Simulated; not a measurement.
`NB(F)[SiH3]` + `BC` → `BCB(N)[SiH3]` + H–F  (formal exchange of groups at a B–F bond)

Calculated with an electronic-structure code (gas phase, PBE0-D4/def2-TZVP geometries, no zero-point term in ΔE). CBS: MP2 limit from def2 TZ/QZ plus the TZ coupled-cluster correction, frozen cores. This one scheme is used for every species. Functionals use def2-TZVPP. HSE06 is defined as in plane-wave codes. One conformer a species, not always the lowest.

```tsv
level	ΔE (kcal/mol)	difference from CCSD(T)/CBS
BLYP-D4	28.7	2.4
r2SCAN0-D4	28.6	2.3
HSE06-D4	26.6	0.3
CAM-B3LYP-D4	30.9	4.6
ωB97X-V	29.3	3.0
r2SCAN0	29.3	3.0
BHLYP	33.4	7.1
CCSD(T)/def2-TZVPP	27.1	0.8
MP2/def2-QZVPP	25.4	-0.9
HF/CBS(def2)	36.7	10.4
CCSD(T)/CBS	26.3	0
```

Question: What do rigid-rotor, harmonic-oscillator terms from PBE0-D4/def2-TZVP frequencies (298.15 K, 1 bar) make of the CCSD(T)/CBS value? (Estimate.)

Answer: The calculation gave: ΔZPE = -0.3 kcal/mol, ΔH = +26.5 kcal/mol, ΔS = -23 J/(mol·K), ΔG = +28.2 kcal/mol. Modes under 50 cm⁻¹ make the entropy rough.

Largest T1 diagnostic among the species: 0.013.

From BLYP to BHLYP (50 % exact exchange), in def2-TZVPP and without D4, ΔE moves by +0.8 kcal/mol. The D4 term adds −3.1 kcal/mol with B3LYP and −1.8 kcal/mol with PBE0; it sums over pairs of atoms, weighted by their polarisabilities, and B3LYP, whose exchange is more repulsive, gets the larger term. At CCSD(T), def2-SVP lies +3.9 kcal/mol from the extrapolated value and def2-TZVPP +0.8 kcal/mol.

B3LYP here is the variant with VWN-RPA as its local correlation; programs differ in this.

CCSD(T)/CBS has its own doubt, a few kJ/mol and more with outer-core shells, so smaller differences from it don't rank the levels.

Wall-clock times of runs on species here (2 to 14 atoms): CCSD(T)/def2-SVP single point (4 runs), 0.15 to 4.1 s each; r2SCAN0-D4/def2-TZVPP single point (4 runs), 0.45 to 4.3 s each; wB97X-V/def2-TZVPP single point (4 runs), 0.4 to 7.5 s each; PBE0-D4/def2-TZVP vibrational analysis (4 runs), 1.2 s to 2.3 min each. They ran on 2 to 4 threads of Arm Neoverse V2 or Intel Xeon Platinum 8581C (where recorded). Some hosts were shared, so the times are rough. The program was a development build.
